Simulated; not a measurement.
Reactions of C2H3BrFI, SMILES `FC(Br)CI`.

Program: an electronic-structure code. Geometries: PBE0-D4/def2-TZVP. ΔE: electronic, gas phase. CCSD(T)/CBS is the MP2 limit (def2-TZVPP, def2-QZVPP) plus CCSD(T) − MP2 in def2-TZVPP, frozen cores. This one scheme is used for every species, atoms too. For atomizations the MP2-based limit and the directly extrapolated one differ by several kJ/mol either way, and by 10 to 25 for some Ge, Se and Sn compounds, so smaller differences from it don't rank the levels. Functionals use def2-TZVPP. Open shells (•) are unrestricted, without spin–orbit coupling. Spin–orbit coupling would lower the free atoms: a little for C, F; clearly for Br; strongly for I. def2 core potentials past Kr. For Br, I outer-core shells are correlated without core-valence functions, so the limit isn't a true one: a few kJ/mol of doubt a bond, and 10 to 20 or more in all where bonds break to atoms. Scalar relativity is left out up to krypton. One conformer a species, not always the lowest.

```
                                           reaction  CCSD(T)/CBS(def2) (kJ/mol)
                 `FC(Br)CI` + H–F → `FCC(F)Br` + HI                          54
        `FC(Br)CI` + silanol → `[SiH3]OCI` + `FCBr`                          62
           `FC(Br)CI` → Br• + 2 C• + F• + 3 H• + I•                           ?
                   `FC(Br)CI` + H₂ → `CC(F)Br` + HI                         -69
         `FC(Br)CI` → `FC(Br)I` + `[CH2]` (triplet)                           ?
                  `FC(Br)CI` + HI → `FC(I)CI` + HBr                         -11
`FC(Br)CI` + `N=C[SiH3]` → `N=C([SiH3])CI` + `FCBr`                          -8
                `FC(Br)CI` + HCl → `FC(Cl)CI` + HBr                           ?
                      `FC(Br)CI` → `BrCI` + `[CH]F`                         391
                `FC(Br)CI` → `F[CH]Br`• + `[CH2]I`•                         403
```

**Question.** Fill in the missing values. (An estimate is asked.)

**Answer.** The program gave: `FC(Br)CI` → Br• + 2 C• + F• + 3 H• + I•: +2704.2 kJ/mol; `FC(Br)CI` → `FC(Br)I` + `[CH2]` (triplet): +469.7 kJ/mol; `FC(Br)CI` + HCl → `FC(Cl)CI` + HBr: +1.4 kJ/mol.

Largest T1 diagnostic: 0.018, for `[CH]F`.

Wall times of runs on species here (2 to 11 atoms): PBE0-D4/def2-TZVPP single point (21 runs), 0.05 to 4.6 s each on 2 to 4 threads; CCSD(T)/def2-QZVPP single point (7 runs), 0.15 to 8.5 s each on 2 threads; PBE0-D4/def2-TZVP relaxation (21 runs), 0.15 to 64 s each on 2 to 4 threads; MP2/def2-QZVPP single point (14 runs), 4.3 to 30 s each on 2 to 4 threads; CCSD(T)/def2-TZVPP single point (21 runs), 0.1 s to 6.9 min each on 2 to 4 threads; PBE0-D4/def2-TZVP vibrational analysis (17 runs), 0.15 s to 2.6 min each on 2 to 4 threads. They ran on various AMD EPYC, Arm Neoverse and Intel Xeon processors (where recorded). Some hosts were shared, so the times are rough. The program was a development build.
